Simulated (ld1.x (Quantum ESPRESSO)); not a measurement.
LDA (PZ) TM dataset for In (Z = 49), non-relativistic all-electron reference.

The input file (ld1.x (Quantum ESPRESSO) 7.5):

```
&input
   title='In', zed=49., rel=0, dft='PZ', iswitch=3,
   config='[Kr] 4d10 5s2 5p1 5d-2',
   nld=3, rlderiv=3.30, eminld=-3.0, emaxld=5.0, deld=0.02
 /
 &inputp
   pseudotype=2, tm=.true., lloc=0,
   nlcc=.true.,
   file_pseudopw='In.UPF', file_wfcaegen='ae.wfc', file_wfcncgen='nc.wfc', file_beta='beta', file_chi='chi'
 /
3
5P  2  1   1.00   0.00  3.05  3.05  0.0
5D  3  2  -2.00   0.05  2.70  2.70  0.0
5S  1  0   2.00   0.00  2.30  2.30  0.0
 &test
   configts(1)='5s2 5p1'
 /
```

Command:

```bash
ld1.x < In.in > In.out
```

Resulting log (shortened: banner, matrices, multipoles, cross overlaps and the repeated all-electron block are left out):

```
Program LD1 v.7.5
     --------------------------- All-electron run ----------------------------

     In

     atomic number is 49.00
     dft =PZ   lsd =0 sic =0 latt =0  beta=0.20 tr2=1.0E-14
     Exchange-correlation= PZ
                           (   1   1   0   0   0   0   0)
     mesh =1241 r(mesh) = 100.30140 a.u. xmin = -7.00 dx = 0.01250
     1 Ry =  13.60569312 eV

     n l     nl                  e(Ry)          e(Ha)          e(eV)
     1 0     1S 1( 2.00)     -1967.2967      -983.6484    -26766.4354
     2 0     2S 1( 2.00)      -288.1577      -144.0789     -3920.5856
     2 1     2P 1( 6.00)      -269.2588      -134.6294     -3663.4527
     3 0     3S 1( 2.00)       -54.4414       -27.2207      -740.7126
     3 1     3P 1( 6.00)       -46.6918       -23.3459      -635.2737
     4 0     4S 1( 2.00)        -8.1244        -4.0622      -110.5379
     4 1     4P 1( 6.00)        -5.5907        -2.7954       -76.0659
     3 2     3D 1(10.00)       -32.2799       -16.1400      -439.1908
     4 2     4D 1(10.00)        -1.4601        -0.7300       -19.8654
     5 0     5S 1( 2.00)        -0.5813        -0.2907        -7.9095
     5 1     5P 1( 1.00)        -0.2040        -0.1020        -2.7758

     final scf error:  8.9E-15 reached in  28 iterations

     Etot =  -11474.574849 Ry,   -5737.287425 Ha, -156119.544113 eV

     Ekin =   11467.911371 Ry,    5733.955686 Ha,  156028.882881 eV
     Encl =  -27309.728000 Ry,  -13654.864000 Ha, -371567.778440 eV
     Eh   =    4668.827528 Ry,    2334.413764 Ha,   63522.634584 eV
     Exc  =    -301.585748 Ry,    -150.792874 Ha,   -4103.283138 eV

     normalization and overlap integrals

     s(1S/1S) =  1.000000  <r> =   0.0311  <r2> =    0.0013  r(max) =   0.0207
     s(2S/2S) =  1.000000  <r> =   0.1344  <r2> =    0.0212  r(max) =   0.1145
     s(2P/2P) =  1.000000  <r> =   0.1147  <r2> =    0.0160  r(max) =   0.0892
     s(3S/3S) =  1.000000  <r> =   0.3623  <r2> =    0.1499  r(max) =   0.3273
     s(3P/3P) =  1.000000  <r> =   0.3534  <r2> =    0.1448  r(max) =   0.3153
     s(4S/4S) =  1.000000  <r> =   0.8784  <r2> =    0.8743  r(max) =   0.7951
     s(4P/4P) =  1.000000  <r> =   0.9350  <r2> =    1.0012  r(max) =   0.8255
     s(3D/3D) =  1.000000  <r> =   0.3246  <r2> =    0.1250  r(max) =   0.2581
     s(4D/4D) =  1.000000  <r> =   1.1725  <r2> =    1.6517  r(max) =   0.9237
     s(5S/5S) =  1.000000  <r> =   2.7040  <r2> =    8.3979  r(max) =   2.2438
     s(5P/5P) =  1.000000  <r> =   3.6836  <r2> =   16.0014  r(max) =   2.8453

     ------------------------ End of All-electron run ------------------------

     --------------------- Generating NC pseudopotential ---------------------

      Generating local pot.: lloc=0, matching radius rcloc =   2.3000

      Computing core charge for nlcc:

       r > 1.96 : true rho core
       r < 1.96 : rho core = a sin(br)/r    a=   2.47  b=   1.38

      Integrated core pseudo-charge :   4.56

      Wfc   5P  rcut= 3.029  Using Troullier-Martins method

      Wfc   5D  rcut= 2.673  Using Troullier-Martins method

     ------------------- End of pseudopotential generation -------------------

     Computing logarithmic derivative in   3.28527
     Computing logarithmic derivative in   3.28527
     Computing the partial wave expansion
       no projector for channel:   0
     R is outside the sphere for l=    1 j= 0.00
     R is outside the sphere for l=    2 j= 0.00

     ---------------------- Testing the pseudopotential ----------------------

     In

     atomic number is 49.00   valence charge is  3.00
     dft =PZ   lsd =0 sic =0 latt =0  beta=0.20 tr2=1.0E-14
     mesh =1241 r(mesh) = 100.30140 xmin = -7.00 dx = 0.01250

     n l     nl             e AE (Ry)        e PS (Ry)    De AE-PS (Ry)
     1 0     5S   1( 2.00)       -0.58134       -0.58134       -0.00000
     2 1     5P   1( 1.00)       -0.20402       -0.20402       -0.00000

     eps = 1.2E-15  iter = 16

     Etot =  -11474.574849 Ry,   -5737.287425 Ha, -156119.544113 eV
     Etotps =    -7.474469 Ry,      -3.737235 Ha,    -101.695332 eV

     Ekin =       1.188313 Ry,       0.594156 Ha,      16.167817 eV
     Encl =      -6.162707 Ry,      -3.081353 Ha,     -83.847894 eV
     Ehrt =       2.698981 Ry,       1.349490 Ha,      36.721507 eV
     Ecxc =      -5.226337 Ry,      -2.613168 Ha,     -71.107932 eV
     (Ecc =      -3.608474 Ry,      -1.804237 Ha,     -49.095784 eV)
     Epseu=       0.027280 Ry,       0.013640 Ha,       0.371169 eV

     ---------------------- End of pseudopotential test ----------------------
```

Note: ghost state, extra bound levels that the all-electron valence spectrum of the same l lacks: d at -114.2 eV. A true bound ghost makes a file unfit for plane-wave use.

Generation and configuration tests took about 3 s on one core of a shared server CPU.

Transferability test of the new file with ld1.x, input:

```
&input
   title='In', zed=49., rel=0, dft='PZ', iswitch=2,
   config='[Kr] 4d10 5s2 5p1 5d-2'
 /
 &test
   file_pseudo='In.UPF', nconf=10,
   configts(1)='5s2 5p1',
   configts(2)='5s2 5p0',
   configts(3)='5s1 5p0',
   configts(4)='5s2 5p0.5',
   configts(5)='5s2 5p1.3',
   configts(6)='5s1 5p2',
   configts(7)='5s1 5p1',
   configts(8)='5s0 5p3',
   configts(9)='5s2 5p1', lsdts(9)=1,
   configts(10)='5s1 5p0', lsdts(10)=1
 /
```

```bash
ld1.x < In.test.in > In.test.out
```

Pseudopotential blocks of its output, shortened (energy terms left out):

```
     ---------------------- Testing the pseudopotential ----------------------

     n l     nl             e AE (Ry)        e PS (Ry)    De AE-PS (Ry)
     1 0     5S   1( 2.00)       -0.58134       -0.58134       -0.00000
     2 1     5P   1( 1.00)       -0.20402       -0.20402       -0.00000

     eps = 1.3E-15  iter = 16

     Etot =  -11474.574849 Ry,   -5737.287425 Ha, -156119.544113 eV
     Etotps =    -7.474469 Ry,      -3.737235 Ha,    -101.695332 eV

     ---------------------- End of pseudopotential test ----------------------

          ---------------------- Testing the pseudopotential ----------------------

     n l     nl             e AE (Ry)        e PS (Ry)    De AE-PS (Ry)
     1 0     5S   1( 2.00)       -1.07298       -1.07678        0.00381
     2 1     5P   1( 0.00)       -0.64222       -0.64474        0.00252

     eps = 1.1E-16  iter =  7

     Etot =  -11474.159159 Ry,   -5737.079580 Ha, -156113.888362 eV
     Etotps =    -7.057925 Ry,      -3.528962 Ha,     -96.027961 eV
     dEtot_ae =       0.415690 Ry
     dEtot_ps =       0.416544 Ry,   Delta E=      -0.000854 Ry

     ---------------------- End of pseudopotential test ----------------------

          ---------------------- Testing the pseudopotential ----------------------

     n l     nl             e AE (Ry)        e PS (Ry)    De AE-PS (Ry)
     1 0     5S   1( 1.00)       -1.69691       -1.71665        0.01973  !
     2 1     5P   1( 0.00)       -1.20411       -1.21954        0.01543  !

     eps = 7.2E-15  iter =  5

     Etot =  -11472.777980 Ry,   -5736.388990 Ha, -156095.096471 eV
     Etotps =    -5.665988 Ry,      -2.832994 Ha,     -77.089697 eV
     dEtot_ae =       1.796869 Ry
     dEtot_ps =       1.808481 Ry,   Delta E=      -0.011612 Ry

     ---------------------- End of pseudopotential test ----------------------

          ---------------------- Testing the pseudopotential ----------------------

     n l     nl             e AE (Ry)        e PS (Ry)    De AE-PS (Ry)
     1 0     5S   1( 2.00)       -0.81530       -0.81646        0.00116
     2 1     5P   1( 0.50)       -0.41200       -0.41265        0.00065

     eps = 2.6E-16  iter =  9

     Etot =  -11474.421941 Ry,   -5737.210971 Ha, -156117.463696 eV
     Etotps =    -7.321439 Ry,      -3.660719 Ha,     -99.613246 eV
     dEtot_ae =       0.152908 Ry
     dEtot_ps =       0.153031 Ry,   Delta E=      -0.000123 Ry

     ---------------------- End of pseudopotential test ----------------------

          ---------------------- Testing the pseudopotential ----------------------

     n l     nl             e AE (Ry)        e PS (Ry)    De AE-PS (Ry)
     1 0     5S   1( 2.00)       -0.45686       -0.45663       -0.00023
     2 1     5P   1( 1.30)       -0.09405       -0.09399       -0.00006

     eps = 6.3E-15  iter = 12

     Etot =  -11474.619224 Ry,   -5737.309612 Ha, -156120.147858 eV
     Etotps =    -7.518831 Ry,      -3.759415 Ha,    -102.298905 eV
     dEtot_ae =      -0.044374 Ry
     dEtot_ps =      -0.044362 Ry,   Delta E=      -0.000013 Ry

     ---------------------- End of pseudopotential test ----------------------

          ---------------------- Testing the pseudopotential ----------------------

     n l     nl             e AE (Ry)        e PS (Ry)    De AE-PS (Ry)
     1 0     5S   1( 1.00)       -0.64458       -0.64668        0.00210
     2 1     5P   1( 2.00)       -0.24995       -0.25068        0.00073

     eps = 8.2E-15  iter =  9

     Etot =  -11474.188712 Ry,   -5737.094356 Ha, -156114.290452 eV
     Etotps =    -7.087638 Ry,      -3.543819 Ha,     -96.432221 eV
     dEtot_ae =       0.386137 Ry
     dEtot_ps =       0.386831 Ry,   Delta E=      -0.000695 Ry

     ---------------------- End of pseudopotential test ----------------------

          ---------------------- Testing the pseudopotential ----------------------

     n l     nl             e AE (Ry)        e PS (Ry)    De AE-PS (Ry)
     1 0     5S   1( 1.00)       -1.13516       -1.14198        0.00682  !
     2 1     5P   1( 1.00)       -0.69449       -0.69871        0.00423

     eps = 9.8E-16  iter = 10

     Etot =  -11473.723614 Ry,   -5736.861807 Ha, -156107.962475 eV
     Etotps =    -6.620434 Ry,      -3.310217 Ha,     -90.075588 eV
     dEtot_ae =       0.851235 Ry
     dEtot_ps =       0.854035 Ry,   Delta E=      -0.002801 Ry

     ---------------------- End of pseudopotential test ----------------------

          ---------------------- Testing the pseudopotential ----------------------

     n l     nl             e AE (Ry)        e PS (Ry)    De AE-PS (Ry)
     1 0     5S   1( 0.00)       -0.69996       -0.70404        0.00407
     2 1     5P   1( 3.00)       -0.28987       -0.29134        0.00148

     eps = 2.8E-17  iter =  7

     Etot =  -11473.786217 Ry,   -5736.893108 Ha, -156108.814227 eV
     Etotps =    -6.683143 Ry,      -3.341571 Ha,     -90.928789 eV
     dEtot_ae =       0.788632 Ry
     dEtot_ps =       0.791326 Ry,   Delta E=      -0.002694 Ry

     ---------------------- End of pseudopotential test ----------------------

          ---------------------- Testing the pseudopotential ----------------------

     n l     nl             e AE (Ry)        e PS (Ry)    De AE-PS (Ry)
     1 0     5S   1( 1.00)       -0.59441       -0.59446        0.00005
     2 1     5P   1( 1.00)       -0.21774       -0.21767       -0.00006
     1 0     5S   2( 1.00)       -0.56147       -0.56154        0.00007
     2 1     5P   2( 0.00)       -0.18334       -0.18349        0.00015

     eps = 7.7E-16  iter = 16

     Etot =  -11474.583296 Ry,   -5737.291648 Ha, -156119.659036 eV
     Etotps =    -7.482863 Ry,      -3.741432 Ha,    -101.809540 eV
     dEtot_ae =      -0.008447 Ry
     dEtot_ps =      -0.008394 Ry,   Delta E=      -0.000053 Ry

     ---------------------- End of pseudopotential test ----------------------

          ---------------------- Testing the pseudopotential ----------------------

     n l     nl             e AE (Ry)        e PS (Ry)    De AE-PS (Ry)
     1 0     5S   1( 1.00)       -1.72595       -1.74576        0.01981  !
     2 1     5P   1( 0.00)       -1.23167       -1.24664        0.01497  !
     1 0     5S   2( 0.00)       -1.65602       -1.67810        0.02208  !
     2 1     5P   2( 0.00)       -1.16309       -1.18183        0.01874  !

     eps = 7.7E-15  iter =  5

     Etot =  -11472.794818 Ry,   -5736.397409 Ha, -156095.325558 eV
     Etotps =    -5.682469 Ry,      -2.841234 Ha,     -77.313929 eV
     dEtot_ae =       1.780031 Ry
     dEtot_ps =       1.792000 Ry,   Delta E=      -0.011969 Ry

     ---------------------- End of pseudopotential test ----------------------
```
